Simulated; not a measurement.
All-electron atom: Db2+ in [Rn] 5f14 6d2 7s1 (the NIST ground configuration). Method: scalar-relativistic Kohn-Sham, LDA (Slater exchange, Perdew-Wang correlation), spin-polarised, spherical densities, finite nucleus; open shells are filled with parallel spins first (spin-orbit coupling, left out, can overturn this in heavy ions); Fermi nuclear charge, rms radius 5.96 fm (estimated from 0.836 A^(1/3) + 0.57 fm); computed with a radial shooting solver on a logarithmic mesh with Libxc functionals.

Unscreened Slater integrals over Kohn-Sham orbitals (cm^-1). They are taken over the spin-up orbitals.

\begin{tabular}{lr}
integral & value \\ \hline
F0(6d,6d) & 92006 \\
F2(6d,6d) & 48835 \\
F4(6d,6d) & 32433 \\
F0(6d,7s) & 79428 \\
G2(6d,7s) & 31177 \\
F0(6d,5f) & 115450 \\
F2(6d,5f) & 33356 \\
F4(6d,5f) & 16588 \\
G1(6d,5f) & 14383 \\
G3(6d,5f) & 11633 \\
G5(6d,5f) & 9006.6 \\
F0(6d,6p) & 107810 \\
F2(6d,6p) & 50711 \\
G1(6d,6p) & 55157 \\
G3(6d,6p) & 34496 \\
F0(7s,7s) & 72466 \\
F0(7s,5f) & 91590 \\
G3(7s,5f) & 4712.0 \\
F0(7s,6p) & 87263 \\
G1(7s,6p) & 10597 \\
F0(5f,5f) & 221450 \\
F2(5f,5f) & 110790 \\
F4(5f,5f) & 72888 \\
F6(5f,5f) & 53759 \\
F0(5f,6p) & 162940 \\
F2(5f,6p) & 67672 \\
G2(5f,6p) & 38546 \\
G4(5f,6p) & 29297 \\
F0(6p,6p) & 140310 \\
F2(6p,6p) & 76731 \\
\end{tabular}

Derived for the open shells (J is the average intra-shell exchange parameter used in DFT+U). 6d: Racah B = F2/49 - 5 F4/441 = 628.9 cm^-1, C = 35 F4/441 = 2574 cm^-1, C/B = 4.09, F4/F2 = 0.664, J = (F2 + F4)/14 = 5805 cm^-1.

Time and hardware: the calculation behind this took 0.34 s of wall time on one thread (processor not recorded).
